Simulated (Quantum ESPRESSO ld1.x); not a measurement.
Values are calculated unless marked as measured or tabulated.
Isoelectronic series with 23 electrons, all held in the configuration [Ar] 3d5, which need not be the ground one along the series. Code: ld1.x of Quantum ESPRESSO 7.5. Model: non-relativistic Kohn-Sham, LDA (Slater exchange, VWN5 correlation), spin-polarised, spherical densities, point nucleus; open shells are filled with parallel spins first. Total energies (hartree) and screening constants sigma, defined by e = -(Z - sigma)^2 / (2 n^2) hartree (* marks an orbital that is empty in some or all of the ions):

ion    E (hartree)  3d down*   3d up  3p down   3p up  3s down
Co4+    -1376.0175    20.555  20.251   18.063  17.835   16.858
Ge9+    -2042.6487    19.769  19.519   17.651  17.452   16.565
Rb14+   -2845.8706    19.385  19.154   17.401  17.218   16.358
Mo19+   -3785.4338    19.151  18.929   17.237  17.063   16.214
Ag24+   -4861.2388    18.992  18.776   17.122  16.954   16.109
Te29+   -6073.2364    18.876  18.664   17.036  16.872   16.029
La34+   -7421.3994    18.787  18.579   16.969  16.809   15.967
Sm39+   -8905.7112    18.718  18.511   16.917  16.759   15.917
Ho44+  -10526.1613    18.661  18.457   16.873  16.718   15.875
Hf49+  -12282.7428    18.615  18.412   16.838  16.684   15.841
Ir54+  -14175.4507    18.576  18.374   16.807  16.655   15.812
Fr64+  -18369.2332    18.513  18.313   16.759  16.610   15.765
Bk74+  -23107.4906    18.466  18.267   16.723  16.575   15.729
No79+  -25680.7939    18.447  18.248   16.707  16.560   15.714

Estimate the row of Pb59+.

Answer. E (hartree) -16204.2817; 3d down* 18.542; 3d up 18.341; 3p down 16.782; 3p up 16.631; 3s down 15.787.

Cost: 15 timed runs behind this took 0.62 to 0.7 s of wall time each (median 0.65 s), on one thread (processor not recorded).
